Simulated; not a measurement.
Results of a calculation; reference values are marked as such.
Question: Species: Md+. Configuration: [Rn] 5f13 7s1. Level of theory: scalar-relativistic Kohn-Sham, BP86, spin-polarised, spherical densities, finite nucleus; open shells are filled with parallel spins first (spin-orbit coupling, left out, can overturn this in heavy ions); Fermi nuclear charge, rms radius 5.89 fm (estimated from 0.836 A^(1/3) + 0.57 fm) (a radial shooting solver on a logarithmic mesh with Libxc functionals). Some entries of the table are withheld. Estimate them.

orbital,occ.,eigenvalue (eV),r(max) (bohr),<r^2> (bohr^2)
1s up,1,-146230.3,0.006776,0.0001987
1s down,1,-146230.3,0.006776,0.0001987
2s up,1,-28378.81,0.04154,0.002930
2s down,1,-28378.80,0.04154,0.002930
2p up,3,-22706.43,0.03659,0.002774
2p down,3,-22706.42,0.03659,0.002774
3s up,1,-7375.822,0.1184,0.01882
3s down,1,-7375.676,0.1184,0.01882
3p up,3,-5833.816,0.1237,0.02105
3p down,3,-5833.661,0.1237,0.02105
3d up,5,-4683.554,0.1016,0.01770
3d down,5,-4683.430,0.1016,0.01770
4s up,1,-1980.142,0.2626,0.08519
4s down,1,-1980.046,0.2626,0.08519
4p up,3,-1478.435,0.2854,0.1023
4p down,3,-1478.354,0.2854,0.1023
4d up,5,-1040.108,0.2879,0.1105
4d down,5,-1040.018,0.2879,0.1105
4f up,7,-599.7657,0.2458,0.1041
4f down,7,-599.6250,0.2458,0.1040
5s up,1,-460.9135,0.5332,0.3456
5s down,1,-460.4950,0.5331,0.3454
5p up,3,-299.5597,0.5982,0.4484
5p down,3,-299.0308,0.5980,0.4481
5d up,5,-148.8583,0.6660,0.6042
5d down,5,-148.2518,0.6658,0.6040
6s up,1,-69.0250,1.117,1.690
6s down,1,-68.4905,1.118,1.692
6p up,3,-32.5657,1.373,2.841
6p down,3,-32.0843,1.374,2.826
5f up,7,-12.7260,0.8042,1.469
5f down,6,-12.1153,0.8039,1.465
7s up,1,-10.2027,2.976,(1)
7s down,0,-9.3190,2.970,(2)
6d up,0,-6.5861,2.241,10.79
6d down,0,-5.8429,2.194,11.12
7p up,0,-5.4603,(3),25.31

Answer: 
(1) 7s up <r^2> (bohr^2): 13.04
(2) 7s down <r^2> (bohr^2): 13.47
(3) 7p up r(max) (bohr): 4.139

The calculation behind this took 0.48 s of wall time on one thread (processor not recorded).
